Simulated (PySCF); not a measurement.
# Different ions with NCH ligands: octahedral complexes compared

All values are computed with PySCF: state-averaged CASSCF of the d shell with SC-NEVPT2, spin-free X2C, triple-zeta basis on the metal and double-zeta on the ligands, mean-field spin-orbit coupling; model geometries with bond lengths from ionic radii.

```json
{"complex": "[Co(NCH)6]2+", "point group": "Oh", "M–L / Å": "2.17", "L–M–L / ° (cis)": "90", "solvent": "none"}
{"complex": "[V(NCH)6]2+", "point group": "Oh", "M–L / Å": "2.21", "L–M–L / ° (cis)": "90", "solvent": "none"}
{"complex": "[Cr(NCH)6]3+", "point group": "Oh", "M–L / Å": "2.04", "L–M–L / ° (cis)": "90", "solvent": "none"}
{"complex": "[Cu(NCH)6]2+", "point group": "Oh", "M–L / Å": "2.15", "L–M–L / ° (cis)": "90", "solvent": "none"}
```

(1) Rank by the spin-orbit constant ζ, lowest first.
A. [V(NCH)6]2+
B. [Cu(NCH)6]2+
C. [Cr(NCH)6]3+
D. [Co(NCH)6]2+

(2) What are the ground states and moments?

The octahedral shape is imposed. Real complexes may take another, with another ground state.

Results:

(1) A (167 cm⁻¹), C (258 cm⁻¹), D (518 cm⁻¹), B (809 cm⁻¹).

(2) 
```json
{"complex": "[Co(NCH)6]2+", "shell": "d7", "ground state (NEVPT2)": "4T1g", "total orbital splitting (CASSCF fit) / cm⁻¹": "7170", "μeff(300 K) / μB": "5.31"}
{"complex": "[V(NCH)6]2+", "shell": "d3", "ground state (NEVPT2)": "4A2g", "total orbital splitting (CASSCF fit) / cm⁻¹": "12960", "μeff(300 K) / μB": "3.86"}
{"complex": "[Cr(NCH)6]3+", "shell": "d3", "ground state (NEVPT2)": "4A2g", "total orbital splitting (CASSCF fit) / cm⁻¹": "16890", "μeff(300 K) / μB": "3.84"}
{"complex": "[Cu(NCH)6]2+", "shell": "d9", "ground state (NEVPT2)": "2Eg", "total orbital splitting (CASSCF fit) / cm⁻¹": "5727", "μeff(300 K) / μB": "2.12"}
```

Time and hardware: 4 timed runs behind this (inputs of 19 atoms) took 35 to 75 s of wall time each, on one thread of various Arm Neoverse and Intel Xeon processors. The hosts were shared with other jobs.
